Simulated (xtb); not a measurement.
xtb input (GFN2-xTB):

```bash
xtb mol.xyz --gfn 2 --sp --chrg -1 --uhf 0
```
mol.xyz:
```
3

C     -0.05316392    -0.04635286    -0.58158914
O     -0.06242287     0.00239196     0.58918395
H      0.81836650     0.25898153    -1.22393672
```

Output:

```
           -------------------------------------------------
          |                Calculation Setup                |
           -------------------------------------------------

           -------------------------------------------------
          |                 G F N 2 - x T B                 |
           -------------------------------------------------

        Reference                      10.1021/acs.jctc.8b01176
      * Hamiltonian:
        H0-scaling (s, p, d)           1.850000    2.230000    2.230000
        zeta-weighting                 0.500000
      * Dispersion:
        s8                             2.700000
        a1                             0.520000
        a2                             5.000000
        s9                             5.000000
      * Repulsion:
        kExp                           1.500000    1.000000
        rExp                           1.000000
      * Coulomb:
        alpha                          2.000000
        third order                    shell-resolved
        anisotropic                    true
        a3                             3.000000
        a5                             4.000000
        cn-shift                       1.200000
        cn-exp                         4.000000
        max-rad                        5.000000

          ...................................................
          :                      SETUP                      :
          :.................................................:
          :  # basis functions                   9          :
          :  # atomic orbitals                   9          :
          :  # shells                            5          :
          :  # electrons                        12          :
          :  max. iterations                   250          :
          :  Hamiltonian                  GFN2-xTB          :
          :  restarted?                      false          :
          :  GBSA solvation                  false          :
          :  PC potential                    false          :
          :  electronic temp.          300.0000000     K    :
          :  accuracy                    1.0000000          :
          :  -> integral cutoff          0.2500000E+02      :
          :  -> integral neglect         0.1000000E-07      :
          :  -> SCF convergence          0.1000000E-05 Eh   :
          :  -> wf. convergence          0.1000000E-03 e    :
          :  Broyden damping             0.4000000          :
          :  net charge                         -1          :
          :  unpaired electrons                  0          :
          ...................................................

 iter      E             dE          RMSdq      gap      omega  full diag
   1     -6.7973984 -0.679740E+01  0.887E+00    2.05       0.0  T
   2     -6.8058672 -0.846875E-02  0.466E+00    1.96       1.0  T
   3     -6.8063671 -0.499911E-03  0.125E+00    1.90       1.0  T
   4     -6.8064245 -0.573465E-04  0.253E-01    1.89       1.0  T
   5     -6.8064412 -0.167214E-04  0.106E-01    1.90       1.0  T
   6     -6.8064188  0.223579E-04  0.124E-01    1.90       1.0  T
   7     -6.8064538 -0.349555E-04  0.585E-03    1.90       9.9  T
   8     -6.8064538 -0.167277E-07  0.262E-03    1.90      22.0  T
   9     -6.8064538 -0.121471E-07  0.268E-04    1.90     215.1  T
  10     -6.8064538 -0.521387E-10  0.196E-04    1.90     294.2  T

   *** convergence criteria satisfied after 10 iterations ***

         #    Occupation            Energy/Eh            Energy/eV
      -------------------------------------------------------------
         1        2.0000           -0.3852365             -10.4828
         2        2.0000           -0.2730005              -7.4287
         3        2.0000           -0.2093603              -5.6970
         4        2.0000           -0.1883988              -5.1266
         5        2.0000           -0.1563888              -4.2556
         6        2.0000            0.0347355               0.9452 (HOMO)
         7                          0.1046518               2.8477 (LUMO)
         8                          0.4668202              12.7028
         9                          1.0257448              27.9119
      -------------------------------------------------------------
                  HL-Gap            0.0699163 Eh            1.9025 eV
             Fermi-level            0.0696936 Eh            1.8965 eV

 SCC (total)                   0 d,  0 h,  0 min,  0.002 sec
 SCC setup                      ...        0 min,  0.000 sec (  4.857%)
 Dispersion                     ...        0 min,  0.000 sec (  1.224%)
 classical contributions        ...        0 min,  0.000 sec (  1.128%)
 integral evaluation            ...        0 min,  0.000 sec (  9.596%)
 iterations                     ...        0 min,  0.001 sec ( 61.804%)
 molecular gradient             ...        0 min,  0.000 sec ( 14.949%)
 printout                       ...        0 min,  0.000 sec (  5.738%)

         :::::::::::::::::::::::::::::::::::::::::::::::::::::
         ::                     SUMMARY                     ::
         :::::::::::::::::::::::::::::::::::::::::::::::::::::
         :: total energy              -6.744616311642 Eh    ::
         :: gradient norm              0.281134548965 Eh/a0 ::
         :: HOMO-LUMO gap              1.902519168026 eV    ::
         ::.................................................::
         :: SCC energy                -6.806453802855 Eh    ::
         :: -> isotropic ES            0.192784536757 Eh    ::
         :: -> anisotropic ES         -0.004453889257 Eh    ::
         :: -> anisotropic XC         -0.000515341250 Eh    ::
         :: -> dispersion             -0.000992481392 Eh    ::
         :: repulsion energy           0.061837491213 Eh    ::
         :: add. restraining           0.000000000000 Eh    ::
         :: total charge              -1.000000000000 e     ::
         :::::::::::::::::::::::::::::::::::::::::::::::::::::

           -------------------------------------------------
          |                Property Printout                |
           -------------------------------------------------

    * Orbital Energies and Occupations

         #    Occupation            Energy/Eh            Energy/eV
      -------------------------------------------------------------
         1        2.0000           -0.3852365             -10.4828
         2        2.0000           -0.2730005              -7.4287
         3        2.0000           -0.2093603              -5.6970
         4        2.0000           -0.1883988              -5.1266
         5        2.0000           -0.1563888              -4.2556
         6        2.0000            0.0347355               0.9452 (HOMO)
         7                          0.1046518               2.8477 (LUMO)
         8                          0.4668202              12.7028
         9                          1.0257448              27.9119
      -------------------------------------------------------------
                  HL-Gap            0.0699163 Eh            1.9025 eV
             Fermi-level            0.0696936 Eh            1.8965 eV

     #   Z          covCN         q      C6AA      α(0)
     1   6 C        1.774    -0.141    35.226     9.595
     2   8 O        0.856    -0.589    25.862     6.818
     3   1 H        0.919    -0.270    17.957     6.628

 Mol. C6AA /au·bohr⁶  :        230.947490
 Mol. C8AA /au·bohr⁸  :       4791.902189
 Mol. α(0) /au        :         23.040655

Wiberg/Mayer (AO) data.
largest (>0.10) Wiberg bond orders for each atom

 ---------------------------------------------------------------------------
     #   Z sym  total        # sym  WBO       # sym  WBO       # sym  WBO
Note: The following floating-point exceptions are signalling: IEEE_DENORMAL
normal termination of xtb
 ---------------------------------------------------------------------------
     1   6 C    2.713 --     2 O    1.842     3 H    0.871
     2   8 O    1.898 --     1 C    1.842
     3   1 H    0.927 --     1 C    0.871
 ---------------------------------------------------------------------------

Topologies differ in total number of bonds
Writing topology from bond orders to xtbtopo.mol

molecular dipole:
                 x           y           z       tot (Debye)
 q only:       -0.334      -0.122       0.123
   full:        0.166       0.075       0.248       0.782
molecular quadrupole (traceless):
                xx          xy          yy          xz          yz          zz
 q only:        0.550      -0.308       1.434       1.541       0.434      -1.984
  q+dip:        1.055      -0.336       1.854       0.462      -0.041      -2.909
   full:        0.641      -0.856       2.569       0.250      -0.177      -3.211

           -------------------------------------------------
          | TOTAL ENERGY               -6.744616311642 Eh   |
          | GRADIENT NORM               0.281134548965 Eh/α |
          | HOMO-LUMO GAP               1.902519168026 eV   |
           -------------------------------------------------

------------------------------------------------------------------------
------------------------------------------------------------------------
 total:
 SCF:
```

This state (charge -1, singlet) is run at the relaxed geometry of the species with charge 0 and multiplicity 2.
